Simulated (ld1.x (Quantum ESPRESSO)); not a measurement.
**Pseudopotential generation for francium: PAW, BP86, scalar-relativistic.**

Input for ld1.x (Quantum ESPRESSO) 7.5:

```
&input
   title='Fr', zed=87., rel=1, dft='BP', iswitch=3,
   config='[Rn] 5f-2 6d0 7s1 7p0',
   nld=4, rlderiv=4.65, eminld=-4.0, emaxld=5.0, deld=0.02
 /
 &inputp
   pseudotype=3, lpaw=.true., tm=.true., lloc=-2, rcloc=3.30,
   nlcc=.true., new_core_ps=.true., rcore=2.55,
   which_augfun='BESSEL', rmatch_augfun=1.70,
   file_pseudopw='Fr.UPF', file_wfcaegen='ae.wfc', file_wfcncgen='nc.wfc', file_beta='beta', file_chi='chi', file_wfcusgen='us.wfc'
 /
7
6S  1  0   2.00   0.00  2.25  2.75  0.0
7S  2  0   1.00   0.00  2.25  2.75  0.0
6P  2  1   6.00   0.00  3.25  3.80  0.0
7P  3  1   0.00   0.00  3.25  3.80  0.0
6D  3  2   0.00   0.00  3.05  4.30  0.0
6D  3  2   0.00   0.30  3.05  4.30  0.0
5F  4  3  -2.00   0.50  3.15  4.20  0.0
 &test
   configts(1)='6s2 6p6 6d0 7s1 7p0'
 /
```

Command:

```bash
ld1.x < Fr.in > Fr.out
```

Output (shortened: banner, matrices, multipoles, cross overlaps and the repeated all-electron block are left out):

```
Program LD1 v.7.5

     !!!!!!!!!!!!!!!!!!! WARNING !!!!!!!!!!!!!!!!!!!!!!!
     Message from routine ld1_readin:
     US requires at least two energies per channel 5F
     !!!!!!!!!!!!!!!!!!!!!!!!!!!!!!!!!!!!!!!!!!!!!!!!!!!
     --------------------------- All-electron run ----------------------------

     Fr
     scalar relativistic calculation

     atomic number is 87.00
     dft =BP   lsd =0 sic =0 latt =0  beta=0.20 tr2=1.0E-14
     Exchange-correlation= BP
                           (   1   1   1   1   0   0   0)
     mesh =1287 r(mesh) = 100.39294 a.u. xmin = -7.00 dx = 0.01250
     1 Ry =  13.60569312 eV, c = 137.03599908

     n l     nl                  e(Ry)          e(Ha)          e(eV)
     1 0     1S 1( 2.00)     -7455.0732     -3727.5366   -101431.4378
     2 0     2S 1( 2.00)     -1363.7805      -681.8903    -18555.1793
     2 1     2P 1( 6.00)     -1152.2696      -576.1348    -15677.4260
     3 0     3S 1( 2.00)      -336.4161      -168.2081     -4577.1746
     3 1     3P 1( 6.00)      -276.8331      -138.4165     -3766.5061
     4 0     4S 1( 2.00)       -81.3983       -40.6991     -1107.4798
     4 1     4P 1( 6.00)       -61.9060       -30.9530      -842.2740
     3 2     3D 1(10.00)      -220.7988      -110.3994     -3004.1212
     5 0     5S 1( 2.00)       -16.3123        -8.1561      -221.9401
     5 1     5P 1( 6.00)       -10.5587        -5.2793      -143.6582
     4 2     4D 1(10.00)       -40.8305       -20.4152      -555.5266
     6 0     6S 1( 2.00)        -2.1010        -1.0505       -28.5856
     5 2     5D 1(10.00)        -4.2420        -2.1210       -57.7153
     4 3     4F 1(14.00)       -17.9581        -8.9791      -244.3326
     6 1     6P 1( 6.00)        -0.9049        -0.4525       -12.3123
     6 2     6D 1( 0.00)        -0.0237        -0.0118        -0.3221
     7 0     7S 1( 1.00)        -0.1709        -0.0854        -2.3248
     7 1     7P 1( 0.00)        -0.0499        -0.0249        -0.6787

     final scf error:  7.8E-15 reached in  27 iterations

     Etot =  -48522.321692 Ry,  -24261.160846 Ha, -660179.818563 eV

     Ekin =   55913.656584 Ry,   27956.828292 Ha,  760744.052873 eV
     Encl = -121926.700150 Ry,  -60963.350075 Ha,-1658897.265743 eV
     Eh   =   18351.554802 Ry,    9175.777401 Ha,  249685.622960 eV
     Exc  =    -860.832928 Ry,    -430.416464 Ha,  -11712.228653 eV

     normalization and overlap integrals

     s(1S/1S) =  1.000000  <r> =   0.0148  <r2> =    0.0003  r(max) =   0.0090
     s(2S/2S) =  1.000000  <r> =   0.0622  <r2> =    0.0046  r(max) =   0.0522
     s(2P/2P) =  1.000000  <r> =   0.0572  <r2> =    0.0040  r(max) =   0.0443
     s(3S/3S) =  1.000000  <r> =   0.1604  <r2> =    0.0295  r(max) =   0.1491
     s(3P/3P) =  1.000000  <r> =   0.1635  <r2> =    0.0310  r(max) =   0.1491
     s(4S/4S) =  1.000000  <r> =   0.3501  <r2> =    0.1382  r(max) =   0.3317
     s(4P/4P) =  1.000000  <r> =   0.3751  <r2> =    0.1597  r(max) =   0.3531
     s(3D/3D) =  1.000000  <r> =   0.1484  <r2> =    0.0257  r(max) =   0.1220
     s(5S/5S) =  1.000000  <r> =   0.7495  <r2> =    0.6281  r(max) =   0.7023
     s(5P/5P) =  1.000000  <r> =   0.8474  <r2> =    0.8068  r(max) =   0.7859
     s(4D/4D) =  1.000000  <r> =   0.3914  <r2> =    0.1764  r(max) =   0.3576
     s(6S/6S) =  1.000000  <r> =   1.7610  <r2> =    3.4788  r(max) =   1.5826
     s(5D/5D) =  1.000000  <r> =   1.0343  <r2> =    1.2216  r(max) =   0.9018
     s(4F/4F) =  1.000000  <r> =   0.3972  <r2> =    0.1863  r(max) =   0.3156
     s(6P/6P) =  1.000000  <r> =   2.2611  <r2> =    5.8118  r(max) =   1.9330
     s(6D/6D) =  1.000000  <r> =   6.6759  <r2> =   56.5697  r(max) =   4.5795
     s(7S/7S) =  1.000000  <r> =   5.4404  <r2> =   33.6509  r(max) =   4.5795
     s(7P/7P) =  1.000000  <r> =   8.1670  <r2> =   76.4280  r(max) =   6.8318

     ------------------------ End of All-electron run ------------------------

     --------------------- Generating PAW atomic setup --------------------

      Generating local potential from pseudized AE potential:
      Matching radius rcloc =   3.3000
      Enforcing V''(0)=0 (lloc=-2)

      Local pseudo, rcloc= 3.268 Estimated cut-off energy=     3.03 Ry

      Computing core charge for nlcc:

       r > 2.58 : true rho core
      Core charge pseudized with two Bessel functions
      Integrated core pseudo-charge :   1.59
      Wfc-us  6S rcutus= 2.743  Estimated cut-off energy=     7.29 Ry
      Wfc-us  7S rcutus= 2.743  Estimated cut-off energy=    14.52 Ry
      Wfc-us  6P rcutus= 3.797  Estimated cut-off energy=     5.97 Ry
      Wfc-us  7P rcutus= 3.797  Estimated cut-off energy=    11.13 Ry
      Wfc-us  6D rcutus= 4.302  Estimated cut-off energy=     5.97 Ry
      Wfc-us  6D rcutus= 4.302  Estimated cut-off energy=     7.17 Ry
      Wfc-us  5F rcutus= 4.196  Estimated cut-off energy=     8.91 Ry

     Required augmentation: BESSEL   radius:    1.700000
     Suggested rho cutoff for augmentation:  53.13 Ry

     Estimated PAW energy = -890.501031 Ryd

     ------------------- End of pseudopotential generation -------------------

     Computing logarithmic derivative in   4.66628
     Message from routine run_pseudo:
     Warning: convergence not achieved
     Computing logarithmic derivative in   4.66628
     Computing the partial wave expansion
     R is outside the sphere for l=    0 j= 0.00
     R is outside the sphere for l=    0 j= 0.00
     R is outside the sphere for l=    1 j= 0.00
     R is outside the sphere for l=    1 j= 0.00
     R is outside the sphere for l=    2 j= 0.00
     R is outside the sphere for l=    2 j= 0.00
     R is outside the sphere for l=    3 j= 0.00

     ---------------------- Testing the pseudopotential ----------------------

     Fr
     scalar relativistic calculation

     atomic number is 87.00   valence charge is  9.00
     dft = SLA  PZ   B88  P86   lsd =0 sic =0 latt =0  beta=0.20 tr2=1.0E-14
     mesh =1287 r(mesh) = 100.39294 xmin = -7.00 dx = 0.01250

     n l     nl             e AE (Ry)        e PS (Ry)    De AE-PS (Ry)
     1 0     6S   1( 2.00)       -2.10101       -2.10099       -0.00002
     2 1     6P   1( 6.00)       -0.90494       -0.90492       -0.00001
     3 2     6D   1( 0.00)       -0.02367       -0.02367       -0.00000
     2 0     7S   1( 1.00)       -0.17087       -0.17086       -0.00000
     3 1     7P   1( 0.00)       -0.04989       -0.04989       -0.00000

     eps = 1.2E-11  iter =201

     Etot =  -48522.321692 Ry,  -24261.160846 Ha, -660179.818563 eV
     Etotps =  -890.501030 Ry,    -445.250515 Ha,  -12115.883744 eV

     Ekin =      85.829116 Ry,      42.914558 Ha,    1167.764619 eV
     Encl =    -146.035490 Ry,     -73.017745 Ha,   -1986.914065 eV
     Ehrt =      30.538330 Ry,      15.269165 Ha,     415.495145 eV
     Ecxc =    -860.832986 Ry,    -430.416493 Ha,  -11712.229442 eV
     (Ecc =      -1.080729 Ry,      -0.540364 Ha,     -14.704062 eV)

     ---------------------- End of pseudopotential test ----------------------
```

Generation and configuration tests took about 6.8 s on one core of a shared server CPU.

Transferability test of the new file with ld1.x, input:

```
&input
   title='Fr', zed=87., rel=1, dft='BP', iswitch=2,
   config='[Rn] 5f-2 6d0 7s1 7p0'
 /
 &test
   file_pseudo='Fr.UPF', nconf=8,
   configts(1)='6s2 6p6 6d0 7s1 7p0',
   configts(2)='6s2 6p6 6d0 7s0 7p0',
   configts(3)='6s2 6p6 6d0 7s0.5 7p0',
   configts(4)='6s2 6p6 6d0 7s0 7p1',
   configts(5)='6s2 6p5 6d0 7s1 7p0',
   configts(6)='6s2 6p6 6d0.5 7s0.5 7p0',
   configts(7)='6s1 6p6 6d0 7s1 7p0',
   configts(8)='6s2 6p6 6d1 7s0 7p0'
 /
```

```bash
ld1.x < Fr.test.in > Fr.test.out
```

Pseudopotential blocks of its output, shortened (energy terms left out; the distinct warnings before each block abridged to one line each):

```
     Warning: convergence not achieved
     ---------------------- Testing the pseudopotential ----------------------

     n l     nl             e AE (Ry)        e PS (Ry)    De AE-PS (Ry)
     1 0     6S   1( 2.00)       -2.10101       -2.10099       -0.00002
     2 1     6P   1( 6.00)       -0.90494       -0.90492       -0.00001
     3 2     6D   1( 0.00)       -0.02367       -0.02367       -0.00000
     2 0     7S   1( 1.00)       -0.17087       -0.17086       -0.00000
     3 1     7P   1( 0.00)       -0.04989       -0.04989       -0.00000

     eps = 9.6E-12  iter =201

     Etot =  -48522.321692 Ry,  -24261.160846 Ha, -660179.818562 eV
     Etotps =  -890.501030 Ry,    -445.250515 Ha,  -12115.883744 eV

     ---------------------- End of pseudopotential test ----------------------

          Warning: convergence not achieved
     ---------------------- Testing the pseudopotential ----------------------

     n l     nl             e AE (Ry)        e PS (Ry)    De AE-PS (Ry)
     1 0     6S   1( 2.00)       -2.48980       -2.48908       -0.00072
     2 1     6P   1( 6.00)       -1.28825       -1.28770       -0.00056
     3 2     6D   1( 0.00)       -0.29663       -0.29655       -0.00008
     2 0     7S   1( 0.00)       -0.42901       -0.42898       -0.00003
     3 1     7P   1( 0.00)       -0.24154       -0.24175        0.00020

     eps = 1.3E-11  iter =201

     Etot =  -48522.019848 Ry,  -24261.009924 Ha, -660175.711761 eV
     Etotps =  -890.199192 Ry,    -445.099596 Ha,  -12111.777028 eV
     dEtot_ae =       0.301844 Ry
     dEtot_ps =       0.301838 Ry,   Delta E=       0.000006 Ry

     ---------------------- End of pseudopotential test ----------------------

          Warning: convergence not achieved
     ---------------------- Testing the pseudopotential ----------------------

     n l     nl             e AE (Ry)        e PS (Ry)    De AE-PS (Ry)
     1 0     6S   1( 2.00)       -2.28455       -2.28430       -0.00026
     2 1     6P   1( 6.00)       -1.08650       -1.08630       -0.00020
     3 2     6D   1( 0.00)       -0.15418       -0.15415       -0.00002
     2 0     7S   1( 0.50)       -0.30314       -0.30313       -0.00001
     3 1     7P   1( 0.00)       -0.15065       -0.15069        0.00004

     eps = 3.7E-11  iter =201

     Etot =  -48522.203401 Ry,  -24261.101701 Ha, -660178.209129 eV
     Etotps =  -890.382744 Ry,    -445.191372 Ha,  -12114.274372 eV
     dEtot_ae =       0.118291 Ry
     dEtot_ps =       0.118287 Ry,   Delta E=       0.000004 Ry

     ---------------------- End of pseudopotential test ----------------------

          Warning: convergence not achieved
     ---------------------- Testing the pseudopotential ----------------------

     n l     nl             e AE (Ry)        e PS (Ry)    De AE-PS (Ry)
     1 0     6S   1( 2.00)       -2.21051       -2.20682       -0.00369
     2 1     6P   1( 6.00)       -1.01074       -1.00768       -0.00306
     3 2     6D   1( 0.00)       -0.08050       -0.08005       -0.00045
     2 0     7S   1( 0.00)       -0.22210       -0.22175       -0.00035
     3 1     7P   1( 1.00)       -0.09822       -0.09826        0.00004

     eps = 8.9E-12  iter =201

     Etot =  -48522.200278 Ry,  -24261.100139 Ha, -660178.166631 eV
     Etotps =  -890.379795 Ry,    -445.189897 Ha,  -12114.234251 eV
     dEtot_ae =       0.121415 Ry
     dEtot_ps =       0.121236 Ry,   Delta E=       0.000179 Ry

     ---------------------- End of pseudopotential test ----------------------
```

The test run then stopped with an error in new_paw_hamiltonian: “negative rho”.
